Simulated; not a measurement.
Results of a calculation; reference values are marked as such.
Cf IV, configuration [Rn] 5f9 (the NIST ground configuration).

Code: a radial shooting solver on a logarithmic mesh with Libxc functionals. Model: Dirac Kohn-Sham, PBE, spin-unpolarised, spherical densities, finite nucleus; open shells are shared between the two j in proportion to 2j + 1; Fermi nuclear charge, rms radius 5.84 fm (estimated from 0.836 A^(1/3) + 0.57 fm).

Energy parts (eV):
| part | energy |
|---|---|
| total | -899987.45 |
| kinetic | 1142335.43 |
| electron-nucleus | -2357612.83 |
| Hartree | 329939.03 |
| exchange-correlation | -14649.08 |

Orbitals (lengths in bohr, moments of r in powers of bohr; <r^-3> diverges for s and p1/2; r(max) is where P^2 peaks; r(90%) holds 90 % of the orbital's charge):
\begin{tabular}{lrrrrrr}
orbital & occ. & eigenvalue (eV) & r(max) & <r^-3> & r(90%) & <r^4> \\ \hline
1s1/2 & 2 & -135136.4 & 0.007213 & - & 0.0231 & 1.392e-07 \\
2s1/2 & 2 & -25888.26 & 0.04398 & - & 0.0814 & 0.00001824 \\
2p1/2 & 2 & -25055.03 & 0.03075 & - & 0.0700 & 0.00001018 \\
2p3/2 & 4 & -19789.28 & 0.04050 & 44570 & 0.0848 & 0.00002157 \\
3s1/2 & 2 & -6686.585 & 0.1246 & - & 0.198 & 0.0006474 \\
3p1/2 & 2 & -6297.968 & 0.1148 & - & 0.190 & 0.0005408 \\
3p3/2 & 4 & -5064.680 & 0.1340 & 11370 & 0.217 & 0.0009324 \\
3d3/2 & 4 & -4449.481 & 0.1025 & 2037 & 0.193 & 0.0005801 \\
3d5/2 & 6 & -4208.863 & 0.1075 & 1506 & 0.201 & 0.0006749 \\
4s1/2 & 2 & -1785.938 & 0.2764 & - & 0.414 & 0.01272 \\
4p1/2 & 2 & -1605.685 & 0.2716 & - & 0.414 & 0.01271 \\
4p3/2 & 4 & -1274.010 & 0.3081 & 3108 & 0.467 & 0.02064 \\
4d3/2 & 4 & -987.9708 & 0.2949 & 529.7 & 0.471 & 0.02086 \\
4d5/2 & 6 & -928.4328 & 0.3050 & 380.3 & 0.486 & 0.02373 \\
4f5/2 & 6 & -551.6277 & 0.2556 & 97.60 & 0.482 & 0.02273 \\
4f7/2 & 8 & -535.3100 & 0.2600 & 90.53 & 0.489 & 0.02417 \\
5s1/2 & 2 & -429.1476 & 0.5649 & - & 0.832 & 0.2119 \\
5p1/2 & 2 & -355.5334 & 0.5772 & - & 0.865 & 0.2463 \\
5p3/2 & 4 & -271.2085 & 0.6503 & 785.9 & 0.979 & 0.4045 \\
5d3/2 & 4 & -163.0492 & 0.6911 & 114.2 & 1.10 & 0.6344 \\
5d5/2 & 6 & -150.4793 & 0.7142 & 80.49 & 1.14 & 0.7339 \\
5f5/2 & 3.85714 & -33.5576 & 0.8573 & 10.96 & 1.76 & 4.466 \\
5f7/2 & 5.14286 & -31.8177 & 0.8746 & 9.868 & 1.82 & 5.085 \\
6s1/2 & 2 & -84.0980 & 1.185 & - & 1.83 & 4.952 \\
6p1/2 & 2 & -61.9685 & 1.281 & - & 2.05 & 7.696 \\
6p3/2 & 4 & -48.1112 & 1.483 & 122.1 & 2.40 & 14.30 \\
\end{tabular}

The highest occupied level is 5f7/2 at -31.818 eV. The density falls to 0.001 e/bohr^3 at r = 3.39 bohr. The electron density at the nucleus is 1.028e+07 e/bohr^3. Summed over all electrons, <r^2> = 49.26 bohr^2, which gives a Langevin (diamagnetic) susceptibility term of -39 x 10^-6 cm^3/mol. For comparison, the ionisation energy in NIST's Atomic Spectra Database is 37.7 eV (semi-empirical). In exact Kohn-Sham theory the highest level is minus the ionisation energy, but local and semilocal functionals leave it too shallow, through self-interaction and a potential that decays too fast; potentials with the right tail come closer.

Beside tabulated values, note that spin-unpolarised runs miss the spin-polarisation part of the exchange energy of open shells.

The run behind this took 0.21 s of wall time on one thread (processor not recorded).
